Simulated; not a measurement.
The same ligand exchange along the group B, Al, Ga, In.

Program: an electronic-structure code. Geometries: PBE0-D4/def2-TZVP. ΔE: electronic, gas phase. CCSD(T)/CBS adds triple-zeta CCSD(T) − MP2 to the extrapolated MP2 energy (def2 sets, frozen cores). This one scheme is used for every species. DFT in def2-TZVPP. def2 core potentials past Kr. For Ga, In outer-core shells are correlated without core-valence functions, which leaves a few kJ/mol of doubt a bond. Scalar relativity is left out up to krypton. One conformer a species, not always the lowest.

```tsv
reaction	ωB97X-V (kJ/mol)
`FB(F)O[SiH3]` + `CS[SiH2]O` → `CS[SiH2]O[SiH3]` + `OB(F)F`	-16
`[F][Al]([F])[O][SiH3]` + `CS[SiH2]O` → `CS[SiH2]O[SiH3]` + `[OH][Al]([F])[F]`	4
`[F][Ga]([F])[O][SiH3]` + `CS[SiH2]O` → `CS[SiH2]O[SiH3]` + `[OH][Ga]([F])[F]`	-8
`[F][In]([F])[O][SiH3]` + `CS[SiH2]O` → `CS[SiH2]O[SiH3]` + `[OH][In]([F])[F]`	-8
```

Q: Give the CCSD(T)/CBS values in the same order. (Estimate.)

A: the program gave: -18, 2, -8, -7 kJ/mol.

Largest T1 diagnostic: 0.018, for `[OH][In]([F])[F]`.

Wall-clock times of runs on species here: CCSD(T)/def2-TZVPP single point (10 runs), 3.8 s to 5.3 min each. They ran on 2 to 4 threads of various AMD EPYC, Arm Neoverse and Intel Xeon processors (where recorded), plus one NVIDIA H100 GPU for one of the runs. Some shared hosts and GPUs; development build.
